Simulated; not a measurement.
Program: an electronic-structure code.

Input:

```yaml
crystal:
  periodic: [false, false, false]
  atoms:
    - { symbol: C, position_ang: [-0.673173, 1.395117, 1.695795] }
    - { symbol: Al, position_ang: [0.464023, 1.147169, 0.163375] }
    - { symbol: "N", position_ang: [0.243752, -0.46668, -0.714647] }
    - { symbol: Si, position_ang: [0.791889, -2.040996, -0.155061] }
    - { symbol: Al, position_ang: [-0.676993, -0.091539, -2.11259] }
    - { symbol: Cl, position_ang: [-0.785163, 2.060372, -1.675659] }
    - { symbol: H, position_ang: [-0.268824, 0.880111, 2.588068] }
    - { symbol: H, position_ang: [-0.782894, 2.459303, 1.973947] }
    - { symbol: H, position_ang: [-1.694177, 0.999453, 1.542586] }
    - { symbol: H, position_ang: [1.824823, 1.792288, 0.041643] }
    - { symbol: H, position_ang: [0.485443, -3.070339, -1.145963] }
    - { symbol: H, position_ang: [0.145399, -2.416289, 1.103182] }
    - { symbol: H, position_ang: [2.235439, -2.04315, 0.081042] }
    - { symbol: H, position_ang: [-0.523173, 1.495117, 1.695795] }
basis:
  gaussian: { orbitals: STO-3G }
hamiltonian:
  xc: revpbe
  dispersion: d4
md:
  timestep: 0.5
  n_steps: 25
  ensemble: nvt_langevin
  temperature: 500.0
  initial_velocities: maxwell_boltzmann
  seed: 238489
  friction: 0.02
scf:
  lower_state_search: "off"
```

Run as:

```bash
$ dft run input.yaml --threads 1 --pin off --max-ram 2048MiB --backend cpu --events-out ev --progress --plain --runs-dir out
```

**Question.** What happens when this is run, and what is wrong with the input?

**Answer.** The last atom was typed 0.18 Å from the first. The program accepted the input, but its numbers aren't properties of this system. The run went to its last step.

```
md step     0: t =     0.00 fs  T =   464.3 K  F+E_penalty+E_count = -35588.53493390 eV  E_kin = 0.840190 eV  (18 SCF iters)
[... lines left out ...]
Total energy: -35809.70936221 eV, -1315.9825463686 hartree
Atom 0 at    -3.586061    -0.926634     1.935361 Å, force     0.194820     1.066849     0.020177 eV/Å
Atom 1 at     0.409122     1.140426     0.178350 Å, force     3.156739     2.141454    -1.488085 eV/Å
Atom 2 at     0.302333    -0.405449    -0.654672 Å, force    -0.234859    -2.578681    -2.742791 eV/Å
Atom 3 at     0.723553    -2.066169    -0.177207 Å, force     0.136911     0.108928    -0.946183 eV/Å
Atom 4 at    -0.690402    -0.095795    -2.125420 Å, force     0.726286    -0.184428     0.728672 eV/Å
Atom 5 at    -0.802753     2.112100    -1.706643 Å, force     0.291946     0.043061     0.160713 eV/Å
Atom 6 at    -2.990888     0.141476     2.126139 Å, force    -0.572916    -0.920344    -0.168495 eV/Å
Atom 7 at    -0.758315     0.985380     0.886497 Å, force    -2.964336     0.558600     3.062223 eV/Å
Atom 8 at    -6.802846     0.127150     0.825698 Å, force     0.438085    -0.122444     0.142876 eV/Å
Atom 9 at     1.796655     1.860719     0.270287 Å, force    -1.019658    -0.356425     0.115939 eV/Å
Atom 10 at     0.227414    -3.029985    -1.222047 Å, force     0.198780     0.560493     0.807963 eV/Å
Atom 11 at     0.082874    -2.295298     1.115966 Å, force     0.155478    -0.343434     0.092194 eV/Å
Atom 12 at     2.195399    -2.256556    -0.109479 Å, force    -0.507262     0.026386     0.214801 eV/Å
Atom 13 at    44.054024    30.385004     1.135305 Å, force    -0.000016    -0.000013    -0.000003 eV/Å
Dipole moment:    -2.423066    -2.387868    -0.497174 e Å
```

The revPBE-D4/STO-3G dynamics run behind this (14 atoms in its input) needed 81 s on one thread of Arm Neoverse V2, with a peak memory of 0.078 GiB. The host was shared with other jobs. The program was a development build.
